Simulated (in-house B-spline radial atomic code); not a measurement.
Radial electron density of Ra IV (Ra3+), [Xe] 4f14 5d10 6s2 (6p1/2)2 (6p3/2)3. Method: Dirac-Hartree-Fock, average of the jj configuration, Fermi nucleus of rms radius 5.7211 fm. Calculated with an all-electron radial atomic-structure program (B-spline basis).

Columns: r (bohr), 4πr²n(r) (electrons per bohr), bar.

```
0.000353     3.99 #
 0.00044    5.565 #
0.000549    7.722 ##
0.000685    10.64 ###
0.000854    14.54 ####
 0.00106    19.59 #####
 0.00133    26.51 #######
 0.00165    34.92 #########
 0.00206     45.7 ############
 0.00257    58.68 ###############
 0.00321    73.76 ###################
   0.004       90 #######################
 0.00498    106.1 ############################
 0.00621    120.4 ###############################
 0.00775    130.1 ##################################
 0.00966    133.4 ###################################
   0.012      130 ##################################
   0.015    122.4 ################################
  0.0187    117.3 ###############################
  0.0233    121.7 ################################
  0.0291    138.2 ####################################
  0.0363    159.1 ##########################################
  0.0452    168.5 ############################################
  0.0564    157.5 #########################################
  0.0703    138.7 ####################################
  0.0877    137.5 ####################################
   0.109    155.6 #########################################
   0.136    158.7 #########################################
    0.17    126.2 #################################
   0.212    97.23 #########################
   0.264    104.7 ###########################
   0.329    113.1 ##############################
   0.411    85.86 ######################
   0.512    50.45 #############
   0.638    35.91 #########
   0.796    30.88 ########
   0.992    21.65 ######
    1.24    12.62 ###
    1.54    8.124 ##
    1.92    5.363 #
     2.4    2.722 #
    2.99   0.9123 
    3.73   0.1785 
    4.65   0.0184 
    5.79 0.0008734 
    7.22 1.514e-05
```

On this grid the curve has 4 maxima, near 0.00966, 0.0452, 0.136, 0.329 bohr.

The 6p1/2 radial function P(r) = rR(r), positive near the nucleus, with its small component Q(r) (sign convention: Q ≈ (P' + κP/r)/2c):

```csv
r (bohr),P,Q
0.000227,0.001814,0.005293
0.000353,0.00281,0.007432
0.000549,0.004243,0.01034
0.000854,0.0064,0.01425
0.00133,0.009794,0.01941
0.00206,0.01522,0.02586
0.00321,0.02433,0.03361
0.00498,0.03931,0.0416
0.00775,0.06349,0.04781
0.012,0.09798,0.04815
0.0187,0.1368,0.03731
0.0291,0.1497,0.01277
0.0452,0.07964,-0.01656
0.0877,-0.1817,-0.01948
0.136,-0.1452,0.0104
0.212,0.2071,0.01625
0.329,0.2054,-0.00775
0.512,-0.3592,-0.009883
0.796,-0.2539,0.006012
1.24,0.6151,0.006645
1.92,0.8257,0.0003229
2.99,0.3376,-0.0009428
4.65,0.04014,-0.0001753
```

The run behind this took 1.7 s of wall time on one thread (processor not recorded).
